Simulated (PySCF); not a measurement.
Order these species by their calculated properties.

All species are isolated and taken at one optimised geometry, non-relativistic unless stated; the electronic structure was computed with PySCF and density fitting.

The conformers computed, where there is a choice (atom-mapped SMILES and torsion angles):
- `[CH:1]#[C:2][C@H:3]([S:4][CH2:5][CH3:6])[CH:7]([F:8])[F:9]`: C2–C3–S4–C5 69°, C3–S4–C5–C6 80°, C2–C3–C7–F8 -55°
- `[CH3:1][CH2:2][CH2:3][n:4]1[cH:5][cH:6][c:7]([C:8]#[N:9])[n:10]1`: C1–C2–C3–N4 -65°, C2–C3–N4–C5 94°
- `[CH3:1][SiH2:2][C@@:3]([F:4])([Cl:5])[CH2:6][CH2:7][CH2:8][Cl:9]`: C1–Si2–C3–F4 -51°, Si2–C3–C6–C7 -179°, C3–C6–C7–C8 -173°, C6–C7–C8–Cl9 -63°
- `[CH3:1][C:2](=[O:3])[C:4]1=[CH:5][SiH2:6][CH:7]=[CH:8][O:9]1`: C1–C2–C4–C5 180°
- `[CH2:1]=[CH:2][n:3]1[n:4][cH:5][c:6]([CH:7]2[CH2:8][CH2:9]2)[n:10]1`: C1–C2–N3–N4 179°, C5–C6–C7–C8 -38°
- `[CH3:1][C:2](=[O:3])[O:4][C:5]1=[CH:6][CH:7]=[CH:8][SiH2:9]1`: C1–C2–O4–C5 180°, C2–O4–C5–C6 180°
- `[CH3:1][C:2](=[O:3])[NH:4][Si:5]1([C:6]#[N:7])[SiH2:8][CH2:9][SiH2:10]1`: C1–C2–N4–Si5 179°, C2–N4–Si5–C6 179°
- `[CH3:1][CH2:2][CH2:3][n:4]1[n:5][cH:6][cH:7][c:8]1[C:9]#[N:10]`: C1–C2–C3–N4 66°, C2–C3–N4–N5 -98°

The conformers of `C=C[C@H]1CC(=O)[SiH2]C1=O` aren't listed.

Question: Rank by dipole moment, highest first (PBE0/pcSseg-1 at GFN2-xTB geometries).
A. `CC(=O)OC1=CC=C[SiH2]1`
B. `CCCn1ccc(C#N)n1`
C. `C=Cn1ncc(C2CC2)n1`
D. `C#C[C@H](SCC)C(F)F`
E. `C[SiH2][C@@](F)(Cl)CCCCl`
F. `CC(=O)C1=C[SiH2]C=CO1`

Answer: B (6.92 D), F (2.93 D), D (2.78 D), A (2.34 D), E (1.89 D), C (1.17 D).

By how much do the two ends of that ranking differ?

By 5.75 D, between `CCCn1ccc(C#N)n1` and `C=Cn1ncc(C2CC2)n1`.

Question: Rank by HOMO energy, lowest first (PBE0/pcSseg-1 at GFN2-xTB geometries).
A. `C=C[C@H]1CC(=O)[SiH2]C1=O`
B. `CC(=O)N[Si]1(C#N)[SiH2]C[SiH2]1`
C. `C=Cn1ncc(C2CC2)n1`
D. `C#C[C@H](SCC)C(F)F`

Answer: B (-7.45 eV), D (-6.84 eV), C (-6.69 eV), A (-6.58 eV).

Give the two extremes of that set in hartree.

`CC(=O)N[Si]1(C#N)[SiH2]C[SiH2]1`: -0.274 Eh; `C=C[C@H]1CC(=O)[SiH2]C1=O`: -0.242 Eh.

Question: Rank by smallest rotational constant, lowest first (GFN2-xTB).
A. `CC(=O)OC1=CC=C[SiH2]1`
B. `CCCn1nccc1C#N`
C. `C[SiH2][C@@](F)(Cl)CCCCl`
D. `C#C[C@H](SCC)C(F)F`
E. `C#CC(=O)[O-]`

Answer: C (0.410 GHz), D (0.726 GHz), A (0.777 GHz), B (0.855 GHz), E (3.182 GHz).

Question: Rank by HOMO–LUMO gap, lowest first (PBE0/pcSseg-1 at GFN2-xTB geometries).
A. `C#C[C@H](SCC)C(F)F`
B. `CCCN1C=CC(C#N)=N1`
C. `C[SiH2][C@@](F)(Cl)CCCCl`
D. `CC(=O)C1=C[SiH2]C=CO1`
E. `C([Si]1([SiH2]C[SiH2]1)NC(=O)C)#N`

Answer: D (5.27 eV), E (6.08 eV), A (6.67 eV), B (6.91 eV), C (8.43 eV).

By how much do the two ends of that ranking differ?

By 3.16 eV, between `C[SiH2][C@@](F)(Cl)CCCCl` and `CC(=O)C1=C[SiH2]C=CO1`.

Cost: 10 timed runs behind this (PBE0/pcSseg-1 NMR shielding; inputs of 6 to 20 atoms) took 3.6 s to 2.6 min of wall time each (median 67 s), on one thread of various Arm Neoverse and Intel Xeon processors (where recorded). Some hosts were shared with other jobs, which can slow a run.
